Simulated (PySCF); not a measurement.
# Unknown compound

The spectra below were simulated for a compound C₃H₈F₂OSi₂.

$^{1}$H NMR (500 MHz, computed): δ 7.58 (m, 1H), 4.89 (s, 3H), 4.33 (m, 1H), 4.08 (d, 3H).

$^{13}$C{$^{1}$H} NMR (computed): δ 163.6 (C), 150.8 (CH), 66.4 (CH).

[PySCF 2.14.0 with density-fitted response routines: PBE0/pcSseg-1 with gauge-including orbitals; GFN2-xTB structure; non-relativistic; averaged over atoms made equivalent by symmetry, fast rotation or ring inversion; one conformer; gas phase]

Chemical shifts δ = σref − σ; $^{1}$H, $^{13}$C vs TMS, all at this level.

Q: Which candidate is it?
A. FC(F)O[C@]1([SiH3])C[SiH2]1
B. CO[SiH2]C([SiH3])=C(F)F
C. F/C=C(/F)[C@H]([SiH3])O[SiH3]

A: C. 

The formula gives 1 degree of unsaturation (no ring in the answer). 3 carbon signals for 3 carbons: no two carbons are equivalent. Carbon types of the structure: 1 × C, 2 × CH, leaving 6 H on heteroatoms. δC 163.6: fully substituted alkene carbon; an sp2 carbon of a C=C bond. δC 150.8: alkene CH; the olefinic region. δC 66.4: allylic sp3 CH bonded to O and Si; pulled downfield by the heteroatom. δH 7.58: hydrogen on an alkene CH; olefinic region. δH 4.33: hydrogen on an allylic sp3 CH bonded to O and Si; its carbon carries O, hence the downfield position.

The others: FC(F)O[C@]1([SiH3])C[SiH2]1 would give 6 signals for carbon-bound and other non-exchanging H, not 4; CO[SiH2]C([SiH3])=C(F)F would give 3 signals for carbon-bound and other non-exchanging H, not 4.

Splittings by $^{19}$F in the carbon and heteronuclear signals aren't shown, as no couplings were computed. Shifts are as computed. Against solution values, carbons near 30 ppm lie about +3 ppm off and those near 130 ppm about +5 ppm. Of 1211 compounds with measured shifts, 218 miss one by over three times the rms of a fit or turn the order of signals round; such compounds aren't used in these exercises. Multiplicities follow the n + 1 count of equivalent neighbours, as no J values were calculated; m marks all less simple cases, F and P coupling included.

Time and hardware: 3 timed runs behind this (PBE0/pcSseg-1 NMR shielding; inputs of 16 atoms) took 50 to 56 s of wall time each, on one thread of Arm Neoverse N1. The hosts were shared, so the times are rough.
